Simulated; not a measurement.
Consider the ligand exchange at the Al–C bond: `[BH2][AlH][CH2][SiH3]` + CH₃SH → `[BH2][AlH][S]C` + `C[SiH3]`.

Isolated molecules relaxed with PBE0-D4/def2-TZVP; ΔE leaves out vibrations. CBS: MP2 limit from def2 TZ/QZ plus the TZ coupled-cluster correction, frozen cores. This one scheme is used for every species. DFT in def2-TZVPP. One conformer a species, not always the lowest.

```
             level  ΔE (kJ/mol)
           PBE0-D4       -105.1
RPA@PBE/def2-TZVPP        -99.7
       HF/def2-SVP       -110.7
     CCSD/def2-SVP       -105.6
```

(1) What does CCSD(T)/CBS give? (Estimate.)

Largest T1 diagnostic among the species: 0.011.

Answers

(1) The program gave: -104.7 kJ/mol. The listed levels differ from it by -0.4, 5.0, -6.0, -0.9 kJ/mol.

Leaving LDA and LC-ωPBE aside and taking each functional with its dispersion term where it has one, the values, not all of them listed here, spread over 4.6 kJ/mol, from r2SCAN-D4 to ωB97M-V.

CCSD(T)/CBS has its own doubt, a few kJ/mol and more with outer-core shells, so smaller differences from it don't rank the levels.

Wall-clock times of runs on species here (6 to 12 atoms): CCSD(T)/def2-SVP single point (4 runs), 0.2 to 3.8 s each; PBE0-D4/def2-TZVP vibrational analysis (4 runs), 7.5 s to 3.5 min each. They ran on 2 to 4 threads of various Arm Neoverse and Intel Xeon processors. The hosts were shared, and the program was a development build.
